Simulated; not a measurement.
Results of a calculation; reference values are marked as such.
All-electron atom: the magnesium ion Mg+ in [Ne] 3s1. Code: a radial shooting solver on a logarithmic mesh with Libxc functionals. Model: non-relativistic Kohn-Sham, PBEsol, spin-polarised, spherical densities, point nucleus; open shells are filled with parallel spins first.

Radial electron density D(r) = 4 pi r^2 rho(r):

r (bohr)  D(r) (e/bohr)  spin D(r)
0.004741         0.2750   0.000550
0.005345         0.3446   0.000689
0.006075         0.4374   0.000875
0.006905         0.5539    0.00111
0.007848         0.6994    0.00140
0.008849         0.8681    0.00173
0.01006           1.089    0.00217
0.01143           1.362    0.00271
0.01289           1.671    0.00333
0.01465           2.070    0.00411
0.01665           2.549    0.00505
0.01892           3.118    0.00616
0.02133           3.741    0.00737
0.02425           4.508    0.00884
0.02756           5.381     0.0105
0.03107           6.291     0.0122
0.03531           7.345     0.0140
0.04014           8.461     0.0159
0.04562           9.599     0.0177
0.05143           10.64     0.0191
0.05845           11.65     0.0201
0.06644           12.48     0.0204
0.07491           13.03     0.0198
0.08514           13.29     0.0181
0.09676           13.18     0.0151
0.11              12.68     0.0111
0.124             11.89    0.00660
0.1409            10.80    0.00172
0.1602            9.626   -0.00226
0.1806            8.608   -0.00405
0.2053            7.801   -0.00265
0.2333            7.433    0.00318
0.2651            7.575     0.0138
0.2989            8.132     0.0273
0.3398            9.027     0.0434
0.3862            9.990     0.0578
0.4354            10.71     0.0662
0.4948            11.04     0.0663
0.5624            10.79     0.0560
0.6392            9.914     0.0370
0.7207            8.636     0.0165
0.8191            6.973   0.000223
0.931             5.241  -0.000499
1.05              3.754     0.0204
1.193             2.464     0.0690
1.356             1.543      0.142
1.541            0.9712      0.229
1.738            0.6829      0.311
1.975            0.5439      0.385
2.245            0.4861      0.426
2.531            0.4441      0.423
2.876            0.3794      0.374
3.269            0.2913      0.290
3.715            0.1967      0.196
4.189            0.1200      0.120
4.761           0.06154     0.0615
5.411           0.02689     0.0269
6.101           0.01049     0.0105
6.934          0.003135    0.00313
7.881         0.0007404   0.000740
8.958         0.0001347   0.000135

D(r) has 2 maxima, at r = 0.0872, 0.499 bohr, and minima at 0.241 bohr, inside which lie 2.21 electrons.

Timing: the calculation behind this took 0.16 s of wall time on one thread (processor not recorded).
